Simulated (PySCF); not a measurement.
CH3Cl2Si, charge +1, singlet, geometry from GFN2-xTB (a state made from the parent by changing its charge); PySCF with CCSD/STO-3G.

Here is a job for PySCF.
```python
from pyscf import gto, scf, cc

mol = gto.M(
    atom='''
C    -2.08200778   -0.48866782    0.01871865
Si   -0.25403364   -0.06381636    0.00098180
Cl    1.08435686   -1.48028020   -0.01201696
Cl    0.29715166    1.80615433   -0.00016767
H    -2.54526617   -0.21905203    0.97103995
H    -2.26109881   -1.55404497   -0.13856457
H    -2.63076215    0.05867264   -0.75139352
''',
    basis='sto-3g',
    charge=1,
    verbose=3,
)

mf = scf.RHF(mol)
mf.kernel()

mycc = cc.CCSD(mf)
mycc.kernel()
print('E(CCSD) = %.10f' % mycc.e_tot)
mf.analyze()
```

Output, abridged:

```
converged SCF energy = -1233.77340880811
E(CCSD) = -1233.910568767057  E_corr = -0.1371599589462891
E(CCSD) = -1233.9105687671
**** MO energy ****
MO #1   energy= -103.998444692123  occ= 2
MO #2   energy= -103.997451082817  occ= 2
MO #3   energy= -68.4649079228095  occ= 2
MO #4   energy= -11.2911283671708  occ= 2
MO #5   energy= -10.6771256255149  occ= 2
MO #6   energy= -10.6762116604161  occ= 2
MO #7   energy= -8.12120770188002  occ= 2
MO #8   energy= -8.12028851376107  occ= 2
MO #9   energy= -8.11495236555304  occ= 2
MO #10  energy= -8.11420097047373  occ= 2
MO #11  energy= -8.11403498495926  occ= 2
MO #12  energy= -8.11329579954192  occ= 2
MO #13  energy= -6.43202188634408  occ= 2
MO #14  energy= -4.4576683644594   occ= 2
MO #15  energy= -4.45456944517772  occ= 2
MO #16  energy= -4.45414183033844  occ= 2
MO #17  energy= -1.34201943476385  occ= 2
MO #18  energy= -1.29557228866236  occ= 2
MO #19  energy= -1.16624746658222  occ= 2
MO #20  energy= -0.880077238689774 occ= 2
MO #21  energy= -0.788419475310881 occ= 2
MO #22  energy= -0.778069735607677 occ= 2
MO #23  energy= -0.75168242746017  occ= 2
MO #24  energy= -0.729820233866104 occ= 2
MO #25  energy= -0.705512417987505 occ= 2
MO #26  energy= -0.664939123643189 occ= 2
MO #27  energy= -0.663290524293007 occ= 2
MO #28  energy= -0.650124751611004 occ= 2
MO #29  energy= -0.131365754312096 occ= 0
MO #30  energy= -0.0361909107011382 occ= 0
MO #31  energy= 0.155646469418387  occ= 0
MO #32  energy= 0.250611049042668  occ= 0
MO #33  energy= 0.449717363790487  occ= 0
MO #34  energy= 0.47314768495741   occ= 0
MO #35  energy= 0.520121999698319  occ= 0
 ** Mulliken atomic charges  **
charge of    0C =     -0.21887
charge of    1Si =      1.02814
charge of    2Cl =     -0.05728
charge of    3Cl =     -0.05888
charge of    4H =      0.10381
charge of    5H =      0.10034
charge of    6H =      0.10273

WARN: System has nonzero charge 1; the dipole moment is origin-dependent.
Location of origin: [0. 0. 0.]

Dipole moment(X, Y, Z, Debye): -3.63331, -0.85375,  0.04250
```
